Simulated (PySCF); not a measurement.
Someone meant to run PySCF with PBE/6-31G on C2H5ClGaN (SMILES C=[CH][Ga]([NH2])[Cl]), singlet, geometry from GFN2-xTB (such geometries of metal compounds can be far from the true shape).

The PySCF input:
```python
from pyscf import gto, scf, dft

mol = gto.M(
    atom='''
Ga    0.041653    0.081098    0.108162
Cl   -1.965757    0.203291    0.667795
C     0.665406   -0.925058   -1.521555
C     1.944471   -1.003435   -1.855370
H    -0.093280   -1.413514   -2.130740
H     2.283696   -1.544399   -2.729542
H     2.715379   -0.527088   -1.265667
N     1.207814    0.941278    1.218888
H     0.897910    1.465481    2.028133
H     2.208950    1.031544    1.121622
''',
    basis='6-31g',
    charge=0,
    spin=0,
    verbose=3,
)

mf = dft.RKS(mol)
mf.xc = 'pbe,'
mf.kernel()
```

Output, abridged:

```
converged SCF energy = -2515.08558893776
```

Task: What went wrong, and how is it mended?

Result: A comma was put behind the name, which keeps the exchange part alone. The run ends without an error, but with the wrong result: -2515.08559 Eh against -2518.01583 Eh for the correct input (2.93 Eh). Signs: functional in use pbe, in place of pbe. Mend: 'pbe'.
```diff
 mf = dft.RKS(mol)
-mf.xc = 'pbe,'
+mf.xc = 'pbe'
 mf.kernel()
```
